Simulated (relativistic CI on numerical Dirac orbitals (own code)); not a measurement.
**Fl107+: sensitivity of the levels to the model**

Base calculation: Dirac-Coulomb-Breit CI, separate exchange-only KLI orbitals for each configuration, model QED (radiative potential, 1s self-energy scaled to tabulated hydrogen-like ionisation energies up to Z = 110 and extrapolated), unscaled Slater integrals.

CI space (outside the closed core 1s2): 2s2 2p3, 2s 2p4, 2p5, 2s2 2p2 3s, 2s2 2p2 3p, 2s2 2p2 3d, 2p4 3s, 2s 2p3 3s, 2p4 3p, 2s2 2p2 4s, 2p4 3d, 2s 2p3 3p, 2s2 2p2 4p, 2s2 2p 3s2, 2s2 2p2 4d, 2s2 2p2 4f, 2s 2p3 3d, 2s2 2p 3s 3p, 2s2 2p 3s 3d, 2s2 2p2 5s, 2s2 2p2 5p, 2s2 2p 3p2, 2s2 2p2 5d, 2s2 2p2 5f, 2s2 2p2 5g, 2s2 2p 3p 3d, 2s2 2p 3d2, 2s 2p2 3s2, 2s 2p3 4s, 2s 2p2 3s 3p, 2s 2p3 4p, 2s 2p3 4d, 2s 2p3 4f, 2s 2p2 3s 3d, 2s 2p2 3p2, 2s 2p2 3p 3d. Levels of other configurations are missing.

The lowest level and the first level of each name with at least 55 % of one term (blank where a level has no safe partner in the second run):

```csv
Level,Base (eV),Shift (eV)
2s2 2p3 2P°_3/2,0.0,0.0
2s2 2p3 4S°_3/2,12338.9,+0.2
2s2 2p3 2D°_5/2,12348.5,+0.2
2s2 2p3 2P°_1/2,12468.5,+0.2
2s 2p4 4P_5/2,12953.7,+0.5
2s 2p4 2S_1/2,13164.4,+0.5
2s 2p4 4P_3/2,25391.6,+0.5
2s 2p4 2D_5/2,25423.9,+0.5
2s 2p4 2D_3/2,25583.1,+0.5
2s 2p4 2P_1/2,25587.6,+0.5
2p5 2P°_3/2,26273.6,+1.3
2s2 2p2 3s 4P_3/2,31886.6,-3.7
2s2 2p2 3s 2D_5/2,31893.9,-3.6
2s2 2p2 3s 2P_1/2,31905.2,-3.8
```

At this charge energies of transitions that change n are usually good to better than 1 %, and those within a shell (Δn = 0) to a few per cent.

Problem. One thing was changed in a second run, which moved the levels as shown. Which?
A. configuration mixing switched off
B. one mean potential for all configurations
C. Breit term removed
D. valence Slater integrals scaled by 0.9
E. QED terms removed

Solution. B. One mean potential for all configurations. One potential for all configurations removes the relaxation of the orbitals, which moves whole configurations and changes the integrals a little.

LS names give the leading component of a level, which can be under half, so a name can repeat, a term be missing and a line seem to break the LS rules.

Of two timed runs behind this, the shorter took 3.5 s of wall time and the longer 4.1 s, on one thread (processor not recorded).
